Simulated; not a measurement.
Kinetic energies: the exact non-interacting value of the Kohn-Sham orbitals and orbital-free approximations, as 100 (|E| - |E exact|)/|E exact|, negative where the magnitude is too small. Species: Se+ [Ar] 3d10 4s2 4p3; Ac+ [Rn] 7s2; Rn3+ [Hg] 6p3; Tc2+ [Kr] 4d5; Po+ [Hg] 6p3. Method: non-relativistic Kohn-Sham, PBE, spin-polarised, spherical densities, point nucleus; computed with a radial shooting solver on a logarithmic mesh with Libxc functionals. Every spin shell is full or empty, so the densities are truly spherical. Functionals are evaluated on that one density, not self-consistently.

| functional | Se+ | Ac+ | Rn3+ | Tc2+ | Po+ |
|---|---|---|---|---|---|
| exact (hartree) | 2399.41 | 23720.9 | 21863.7 | 4203.72 | 20675.3 |
| Thomas-Fermi | -6.01 | -4.45 | -4.50 | -5.53 | -4.53 |
| von Weizsacker | -52.71 | -65.85 | -65.45 | -56.28 | -65.18 |
| TF + vW | +41.28 | +29.71 | +30.06 | +38.19 | +30.29 |
| TF + vW/9 | -0.76 | -0.65 | -0.66 | -0.67 | -0.66 |
| TF + vW/5 | +3.45 | +2.38 | +2.42 | +3.21 | +2.43 |
| APBEK | +0.08 | +0.06 | +0.06 | +0.14 | +0.06 |
| revAPBEK | +0.31 | +0.19 | +0.19 | +0.34 | +0.19 |
| Perdew 92 | -0.75 | -0.64 | -0.65 | -0.66 | -0.66 |
| Thakkar | -0.49 | -0.79 | -0.78 | -0.50 | -0.78 |
| Pearson | -1.13 | -0.79 | -0.80 | -0.96 | -0.81 |
| LKT | +22.28 | +15.30 | +15.50 | +20.38 | +15.63 |
| PG1 | +17.62 | +11.91 | +12.08 | +16.05 | +12.18 |
| DePristo-Kress | -0.10 | -0.19 | -0.19 | -0.06 | -0.19 |
| Ernzerhof | -0.40 | -0.45 | -0.45 | -0.36 | -0.46 |

Cost: 5 timed runs behind this took 0.17 to 0.3 s of wall time each (median 0.28 s), on one thread (processor not recorded).
